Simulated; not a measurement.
PBE against PBE0 for C2H8Al2, multiplicity 1. Each level is taken at its own relaxed geometries (where no basis is named, def2-TZVP; DFT functionals carry a dispersion term only where D3 is named).

The structure compared is the lowest at PBE0 among those that both levels reach and that pass the checks made (modes over 15 cm⁻¹, clear bonding, no singlet with degenerate open orbitals and, where defined, T1 under 0.022 for singlets or 0.03 for open shells and <S²> within 0.1 of the pure value). Its geometry at PBE0:

```xyz
12

C      0.8227    -0.1015    -0.9881
Al    -0.6716     0.8401    -0.1769
C     -2.1294    -0.1060     0.7153
Al     2.3767    -0.4766     0.0998
H      1.1561     0.5075    -1.8380
H      0.4364    -1.0649    -1.3457
H     -0.6870     2.4328    -0.2292
H     -2.2585     0.2571     1.7407
H     -1.9845    -1.1881     0.7571
H     -3.0808     0.0832     0.2057
H      2.4414    -1.8119     0.9618
H      3.5814     0.5580     0.1733
```
Charge 0, spin multiplicity 1.

```tsv
quantity	PBE	PBE0	PBE − PBE0
C[CH]([AlH2])[AlH2] (C1) above [CH3][AlH][CH2][AlH2] (C1) (kcal/mol)	18.6	18.6	0.0
C[CH2][AlH][AlH2] (Cs) above [CH3][AlH][CH2][AlH2] (C1) (kcal/mol)	18.1	18.4	-0.3
Cs saddle (mode on H atoms) above the C1 minimum (kcal/mol)	1.4	1.3	+0.1
[CH3][AlH][AlH][CH3] (C2) above [CH3][AlH][CH2][AlH2] (C1) (kcal/mol)	3.8	4.4	-0.6
mean Al–H bond (Å)	1.601	1.591	+0.010
mean C–Al bond (Å)	1.956	1.944	+0.012
mean C–H bond (Å)	1.103	1.096	+0.007
highest mode (cm⁻¹)	3050	3129	-80
harmonic zero-point energy (kcal/mol)	49.29	50.66	-1.37
```

Energy differences are electronic, without zero-point terms. The ab initio and DFT runs are restricted. Only some starts were tried; other isomers or loose complexes may lie lower. Modes are matched by rank, not by symmetry. 

PBE0 is itself an approximate functional, so these are differences between two approximations. Differences are taken before rounding.
The multiplicity was held at 1; other spin states were not compared, and one may lie lower.
Bonds are judged by distance (1.2 times the sum of covalent radii, 1.32 for bridging hydrogen, 1.5 where pieces are held stiffly; atoms across a flat four-ring of two O, N, S or halogen bridges, and doubly bridged s-block atoms, are not joined).
